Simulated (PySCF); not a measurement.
Bonds: Cu1-S2 2.223 Å, Cu1-Se11 2.249 Å, S2-C3 1.808 Å, S2-C4 1.808 Å, Se11-C12 1.967 Å. C3 carries H5, H6, H7; C4 carries H8, H9, H10; C12 carries H13, H14, H15.

Geometry: PBE0-D3(BJ)/def2-SVP; GIAO absolute shieldings from PySCF 2.14, gas phase, non-relativistic, averaged over equivalent atoms.

At B3LYP/pcSseg-1 (pcSseg-2 on Cu) (234 basis functions, 54 s wall time on 1 thread of an Arm Neoverse V1, shared host):
| atoms | σ (ppm) |
| --- | --- |
| Cu1 | 1172.7 |
| S2 | 568.4 |
| C3/C4 | 154.5 |
| C12 | 174.3 |
| H5/H6/H7/H8/H9/H10 | 29.11 |
| H13/H14/H15 | 29.77 |
| Se11 | 1974.5 |

Task: Estimate the result of repeating the calculation with PBE/pcSseg-1 (pcSseg-2 on Cu).

Result: 
```json
{"atoms": "Cu1", "σ at PBE/pcSseg-1 (pcSseg-2 on Cu)": "1007.1", "change": "-165.6"}
{"atoms": "S2", "σ at PBE/pcSseg-1 (pcSseg-2 on Cu)": "563.3", "change": "-5.1"}
{"atoms": "C3/C4", "σ at PBE/pcSseg-1 (pcSseg-2 on Cu)": "154.3", "change": "-0.2"}
{"atoms": "C12", "σ at PBE/pcSseg-1 (pcSseg-2 on Cu)": "174.6", "change": "+0.3"}
{"atoms": "H5/H6/H7/H8/H9/H10", "σ at PBE/pcSseg-1 (pcSseg-2 on Cu)": "28.91", "change": "-0.20"}
{"atoms": "H13/H14/H15", "σ at PBE/pcSseg-1 (pcSseg-2 on Cu)": "29.51", "change": "-0.26"}
{"atoms": "Se11", "σ at PBE/pcSseg-1 (pcSseg-2 on Cu)": "1902.7", "change": "-71.8"}
```

The largest change is at Cu1 (Cu bonded to S, Se). Cost: 234 basis functions, 75 s wall time on 1 thread of an Arm Neoverse V1, shared host.

Relativistic effects, spin–orbit coupling among them, are left out; they matter for Se and for the light atoms bonded to it.
